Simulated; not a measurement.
Problem. Charge is removed step by step from the 5s1/2 level of Eu+, starting from [Xe] 4f7 6s1. Method: Dirac Kohn-Sham, BLYP, spin-unpolarised, spherical densities, finite nucleus; open shells fill j = l - 1/2 first; Fermi nuclear charge, rms radius 5.1115 fm; computed with a radial shooting solver on a logarithmic mesh with Libxc functionals. At the starting occupation the eigenvalue is -50.566 eV. Estimate the energy to remove one whole electron from this level, the eigenvalue at the end, and how far E(n) bends from a straight line.

Solution. Delta-SCF 56.866 eV; final eigenvalue -63.389 eV; the deviation from the straight line is -1.605 eV at 0.5 electron removed, the largest on the grid computed. Slater's transition state (half an electron removed) gives 56.811 eV. Integrating minus the eigenvalue over the occupation (Janak's theorem) gives 56.866 eV. The mean slope of the eigenvalue, de/dn, is 12.8 eV per electron.

Cost: 9 timed runs behind this took 0.22 to 0.33 s of wall time each (median 0.24 s), on one thread (processor not recorded).
